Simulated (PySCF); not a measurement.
## A small calculation by hand: oscillator strength and radiative lifetime

Al(Cl)2(Me)(OH2) (CH5AlCl2O), SMILES O.[Cl][Al]([Cl])[CH3] (of its parts, which are bonded in the computed structure), neutral, multiplicity 1.

Geometry: ωB97X-D3(BJ)/def2-SVP. The structure was generated by enumeration; whether it is a known compound was not checked.

TDA-M06-2X/def2-SVPD (PySCF) puts the first singlet state with f over 0.02 at 6.96 eV (vertical), with the transition dipole (0.256, -0.779, 0.000) in atomic units.

Task: Find the oscillator strength, the wavelength and the radiative lifetime that this transition would have in vacuum if emission retraced absorption.

Result: 
|μ|² = 0.6724 au, so |μ| = 2.08 D. ΔE = 6.96/27.211 = 0.2558 hartree. f = (2/3) ΔE |μ|² = 0.115 (the program prints 0.115).
λ = 1239.84/6.96 = 178 nm; ν = 56136 cm⁻¹.
Einstein's coefficient A = 0.6670 ν² f s⁻¹ (ν in cm⁻¹) = 2.4e8 s⁻¹, so τ = 1/A = 4.1 ns. This state is S1. The figure is the radiative limit of this one transition; relaxation, internal conversion, crossing to triplets and a medium change what is measured.
